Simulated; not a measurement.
Dispersion coefficients C6 (hartree bohr^6) between ground-configuration atoms and ions, from the Casimir-Polder integral (3/pi) of alpha_A(iw) alpha_B(iw). All-electron calculation, non-relativistic Kohn-Sham, LDA (Slater exchange, Perdew-Wang correlation), spin-polarised, spherical densities, point nucleus; open shells are filled with parallel spins first (spin-orbit coupling, left out, can overturn this in heavy ions). Program: a radial shooting solver on a logarithmic mesh with Libxc functionals. Response by self-consistent Sternheimer equations with the Hartree and adiabatic LDA kernel. For heavy and open-shell atoms this level of theory can miss by tens of per cent.

C6     Sb2+   Md2+     Fe   Fm2+   Pa+      V     Tc
Sb2+  103.7
Md2+  75.68  63.24
Fe    212.3  134.3  514.9
Fm2+  78.23  65.08  139.5  66.98
Pa+   392.9  245.3  987.0  254.7  1920
V     268.8  165.2  676.5  171.7  1310  896.5
Tc    289.6  183.9  705.6  190.9  1359  929.3  968.7

Static polarisabilities (bohr^3): Sb2+ ([Kr] 4d10 5s2 5p1) 16.52, Md2+ ([Rn] 5f13) 8.224, Fe ([Ar] 3d6 4s2) 58.50, Fm2+ ([Rn] 5f12) 8.597, Pa+ ([Rn] 5f2 7s2) 130.4, V ([Ar] 3d3 4s2) 85.09, Tc ([Kr] 4d5 5s2) 84.82. The combination rule 2 Ca Cb / ((alpha_b/alpha_a) Ca + (alpha_a/alpha_b) Cb) gives 225.2 for Fm2+-Pa+, against 254.7 from the integral.

Run times: 7 timed runs behind this took 1.3 to 4.5 s of wall time each (median 2.6 s), on one thread (processor not recorded).
